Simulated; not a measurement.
Results of a calculation; reference values are marked as such.
Species: Lr3+. Configuration: [Rn] 5f14. Level of theory: non-relativistic Kohn-Sham, LDA (Slater exchange, Perdew-Wang correlation), spin-polarised, spherical densities, point nucleus; relativity is left out, which matters for an element this heavy (a radial shooting solver on a logarithmic mesh with Libxc functionals).

Unscreened Slater integrals over Kohn-Sham orbitals (hartree). They are taken over the spin-up orbitals.

F0(5f,5f): 0.98773
F2(5f,5f): 0.49454
F4(5f,5f): 0.32523
F6(5f,5f): 0.23981
F0(5f,6p): 0.66933
F2(5f,6p): 0.25585
G2(5f,6p): 0.12648
G4(5f,6p): 0.098747
F0(5f,6s): 0.72746
G3(5f,6s): 0.14262
F0(5f,5d): 1.1044
F2(5f,5d): 0.54895
F4(5f,5d): 0.36227
G1(5f,5d): 0.67529
G3(5f,5d): 0.42121
G5(5f,5d): 0.30203
F0(6p,6p): 0.56498
F2(6p,6p): 0.31049
F0(6p,6s): 0.59381
G1(6p,6s): 0.41072
F0(6p,5d): 0.69744
F2(6p,5d): 0.20881
G1(6p,5d): 0.050159
G3(6p,5d): 0.050389
F0(6s,6s): 0.62896
F0(6s,5d): 0.76421
G2(6s,5d): 0.071645
F0(5d,5d): 1.2703
F2(5d,5d): 0.67142
F4(5d,5d): 0.45884

Run time: the calculation behind this took 0.5 s on one thread (processor not recorded).
